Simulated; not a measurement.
Values are calculated unless marked as measured or tabulated.
Task: All-electron atom: the einsteinium ion Es82+ in [Ne] 3s2 3p5. Code: a radial shooting solver on a logarithmic mesh with Libxc functionals. Model: scalar-relativistic Kohn-Sham, r2SCAN, spin-polarised, spherical densities, finite nucleus; open shells are filled with parallel spins first (spin-orbit coupling, left out, can overturn this in heavy ions); meta-GGA in the generalised Kohn-Sham scheme; Fermi nuclear charge, rms radius 5.85 fm (estimated from 0.836 A^(1/3) + 0.57 fm). Some entries of the table are withheld. Estimate them.

| orbital | occ. | eigenvalue (hartree) | <r> (bohr) |
|---|---|---|---|
| 1s up | 1 | -5397.663 | 0.01219 |
| 1s down | 1 | -5397.354 | 0.01219 |
| 2s up | 1 | -1261.130 | 0.05074 |
| 2s down | 1 | -1261.021 | 0.05074 |
| 2p up | 3 | -1072.007 | 0.04819 |
| 2p down | 3 | -1071.787 | 0.04819 |
| 3s up | 1 | (1) | 0.1252 |
| 3s down | 1 | (2) | 0.1252 |
| 3p up | 3 | -443.7917 | 0.1284 |
| 3p down | 2 | -443.1091 | 0.1284 |

Result: 
(1) 3s up eigenvalue (hartree): -497.8655
(2) 3s down eigenvalue (hartree): -497.1795

The calculation behind this took 0.08 s on one thread (processor not recorded).
